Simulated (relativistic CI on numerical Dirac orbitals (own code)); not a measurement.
Calculated levels, Rg11+

Computed by Dirac-Coulomb-Breit CI, KLI orbitals optimised for each configuration, model QED, unscaled Slater integrals (own radial code, finite nucleus).

Configuration list (outside the closed core [Xe] 4f14 5d10): 5f14.6s2.6p6, 5f14.6s2.6p5.6d, 5f14.6s2.6p5.6f, 5f13.6s2.6p6.6d, 5f14.6s.6p6.6d, 5f14.6s2.6p5.7s, 5f13.6s2.6p6.5g, 5f13.6s2.6p6.7s, 5f14.6s2.6p5.6g, 5f14.6s2.6p5.7p, 5f14.6s.6p6.6f, 5f13.6s2.6p6.7p, 5f13.6s2.6p6.6f, 5f14.6s2.6p5.7d, 5f14.6s2.6p5.5g, 5f14.6s.6p6.6g, 5f14.6s2.6p5.8s, 5f13.6s2.6p6.7d, 5f14.6p6.6d2, 5f14.6p5.6d3, 5f14.6p5.6d2.6f, 5f13.6p6.6d3, 5f14.6p5.6d2.7s, 5f13.6p6.5g.6d2. Double excitations out of closed p, d and f shells are left out; levels of such configurations are missing from the list, as are those of other unlisted configurations, and high levels can miss mixing partners. Some configurations lack a partner that the ground configuration has and come out too high, among them 5f13.6s2.6p6.7s, 5f14.6s2.6p5.6g, 5f14.6s2.6p5.7p, 5f13.6s2.6p6.7p, 5f13.6s2.6p6.6f.

| No. | Configuration | Term | J | E (cm⁻¹) | % | Next component (%) | Landé g | jj configuration (%) |
| --- | --- | --- | --- | --- | --- | --- | --- | --- |
| 1 | 5f14.6s2.6p6 | 1S | 0 | 0 | 100 |  |  | closed (100) |
| 2 | 5f14.6s2.6p5.6d | 3P° | 0 | 379046 | 100 |  |  | 6p3/2^3 6d3/2 (100) |
| 3 | 5f14.6s2.6p5.6d | 3P° | 1 | 391331 | 76 | 24 3D° | 1.257 | 6p3/2^3 6d3/2 (91) |
| 4 | 5f14.6s2.6p5.6d | 3F° | 3 | 401638 | 57 | 34 1F° | 1.077 | 6p3/2^3 6d3/2 (99) |
| 5 | 5f14.6s2.6p5.6d | 3D° | 2 | 405441 | 55 | 17 3F° | 1.110 | 6p3/2^3 6d3/2 (98) |
| 6 | 5f14.6s2.6p5.6d | 3F° | 4 | 430098 | 100 |  | 1.250 | 6p3/2^3 6d5/2 (100) |
| 7 | 5f14.6s2.6p5.6d | 1D° | 2 | 437483 | 52 | 39 3P° | 1.175 | 6p3/2^3 6d5/2 (97) |
| 8 | 5f14.6s2.6p5.6d | 3D° | 3 | 452779 | 68 | 31 1F° | 1.227 | 6p3/2^3 6d5/2 (99) |
| 9 | 5f14.6s2.6p5.6d | 1P° | 1 | 488959 | 54 | 30 3D° | 0.907 | 6p3/2^3 6d5/2 (85) |
| 10 | 5f14.6s2.6p5.7s | 3P° | 2 | 574146 | 62 | 29 5f13.6s2.6p6.6d 3P° | 1.467 | 6p3/2^3 7s (62) |
| 11 | 5f13.6s2.6p6.6d | 3P° | 2 | 584471 | 43 | 37 5f14.6s2.6p5.7s 3P° | 1.417 | 5f7/2^7 6d3/2 (62) |
| 12 | 5f14.6s2.6p5.7s | 1P° | 1 | 587003 | 64 | 33 3P° | 1.167 | 6p3/2^3 7s (97) |
| 13 | 5f13.6s2.6p6.6d | 3H° | 5 | 588409 | 52 | 41 1H° | 1.030 | 5f7/2^7 6d3/2 (99) |
| 14 | 5f13.6s2.6p6.6d | 3D° | 3 | 595447 | 42 | 42 3F° | 1.162 | 5f7/2^7 6d3/2 (99) |
| 15 | 5f13.6s2.6p6.6d | 3G° | 4 | 598962 | 43 | 27 3F° | 1.073 | 5f7/2^7 6d3/2 (99) |
| 16 | 5f13.6s2.6p6.6d | 3P° | 1 | 625873 | 68 | 30 3D° | 1.186 | 5f7/2^7 6d5/2 (56) |
| 17 | 5f13.6s2.6p6.6d | 3H° | 6 | 625920 | 100 |  | 1.165 | 5f7/2^7 6d5/2 (100) |
| 18 | 5f13.6s2.6p6.6d | 1D° | 2 | 629184 | 41 | 21 3P° | 1.087 | 5f7/2^7 6d5/2 (94) |
| 19 | 5f13.6s2.6p6.6d | 3H° | 4 | 632779 | 78 | 21 3F° | 0.897 | 5f5/2^5 5f7/2^8 6d3/2 (79) |
| 20 | 5f13.6s2.6p6.6d | 3D° | 3 | 637462 | 49 | 31 1F° | 1.142 | 5f7/2^7 6d5/2 (96) |
| 21 | 5f13.6s2.6p6.6d | 1G° | 4 | 638806 | 46 | 42 3F° | 1.089 | 5f7/2^7 6d5/2 (80) |
| 22 | 5f13.6s2.6p6.6d | 1D° | 2 | 639087 | 46 | 46 3F° | 0.859 | 5f5/2^5 5f7/2^8 6d3/2 (97) |
| 23 | 5f13.6s2.6p6.6d | 3G° | 5 | 639819 | 83 | 17 1H° | 1.165 | 5f7/2^7 6d5/2 (99) |
| 24 | 5f13.6s2.6p6.6d | 3G° | 3 | 648088 | 60 | 38 1F° | 0.851 | 5f5/2^5 5f7/2^8 6d3/2 (97) |
| 25 | 5f13.6s2.6p6.6d | 1P° | 1 | 659674 | 79 | 14 3D° | 0.922 | 5f5/2^5 5f7/2^8 6d3/2 (57) |
| 26 | 5f13.6s2.6p6.6d | 3P° | 0 | 662555 | 100 |  |  | 5f5/2^5 5f7/2^8 6d5/2 (100) |
| 27 | 5f13.6s2.6p6.6d | 3D° | 1 | 673329 | 56 | 31 3P° | 0.870 | 5f5/2^5 5f7/2^8 6d5/2 (92) |
| 28 | 5f13.6s2.6p6.6d | 3H° | 5 | 675850 | 48 | 43 1H° | 1.034 | 5f5/2^5 5f7/2^8 6d5/2 (99) |
| 29 | 5f13.6s2.6p6.6d | 3D° | 2 | 678792 | 50 | 34 3F° | 0.995 | 5f5/2^5 5f7/2^8 6d5/2 (99) |
| 30 | 5f13.6s2.6p6.6d | 3F° | 3 | 684157 | 47 | 24 3G° | 1.005 | 5f5/2^5 5f7/2^8 6d5/2 (99) |

Energies count from the lowest computed level; ° marks odd parity. Filled j subshells are mostly left out of the jj labels.

The mean weight of the leading LS term, summed over parents, in these 30 levels is 64 %, and that of the leading jj configuration (from the same eigenvectors) 91 %, so jj coupling describes them better and the LS labels are nominal.

At this charge transitions that keep the count of f electrons are usually good to a few per cent. Levels and lines within the n = 5 or 6 shells can be off by up to 10 % or somewhat more, and those that change n by about 2 %, since core polarisation is missing. Levels that differ in their count of f electrons can be misplaced by several ten thousand cm⁻¹, since the correlation energy of f electrons is missing or only estimated; rates across such gaps can be off by orders of magnitude.

LS names give the leading component of a level, which can be under half, so a name can repeat, a term be missing and a line seem to break the LS rules.

Time and hardware: the calculation behind this took 4.7 s of wall time on one thread of Arm Neoverse V1. The host was shared with other jobs, which can slow a run.
